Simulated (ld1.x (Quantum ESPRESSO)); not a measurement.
# Pseudopotential generation for gadolinium: PAW, PBE, scalar-relativistic.

ld1.x (Quantum ESPRESSO) 7.5 input, shortened:

```
&input
   title='Gd', zed=64., rel=1, dft='PBE', iswitch=3,
   config='[Xe] 4f7 5d1 6s2 6p0'
 /
 &inputp
   pseudotype=3, lpaw=.true., tm=.true., lloc=-2, rcloc=2.25,
   nlcc=.true., new_core_ps=.true.,
   which_augfun='PSQ', rmatch_augfun_nc=.true.
 /
8
6S  1  0   2.00   0.00  2.20  2.90  0.0
6S  1  0   0.00   0.25  2.20  2.90  0.0
5P  2  1   6.00   0.00  2.65  3.00  0.0
6P  3  1   0.00   0.00  2.65  3.00  0.0
5D  3  2   1.00   0.00  2.40  2.65  0.0
5D  3  2   0.00   2.65  2.40  2.65  0.0
4F  4  3   7.00   0.00  1.05  1.20  0.0
4F  4  3   0.00   0.30  1.05  1.20  0.0
 &test
   configts(1)='4f7 5p6 5d1 6s2 6p0'
 /
```

All-electron outer shells of the reference configuration (PBE, scalar-relativistic, ld1.x):

```tsv
shell	level (eV)	outermost node (bohr)	outermost maximum (bohr)
4d	-147.72	0.27	0.56
5s	-49.74	0.65	1.20
5p	-27.26	0.70	1.35
4f	-8.70	–	0.56
6s	-4.13	1.60	3.37
5d	-2.53	0.79	1.95
6p	-1.33	1.93	4.55
```

Question: Does this generation succeed?

Answer: No. ld1.x (Quantum ESPRESSO) 7.5 stopped with "new_paw_hamiltonian: negative rho": the pseudo-density turned negative during the self-consistent test, most likely because a state had been found with a wrong node count and its wave set to zero before. Before that it printed "Warning: n=1, l=0 expected 0 nodes, found 1".

Run time: the run behind this lasted 0.82 s of wall time on one thread (processor not recorded).
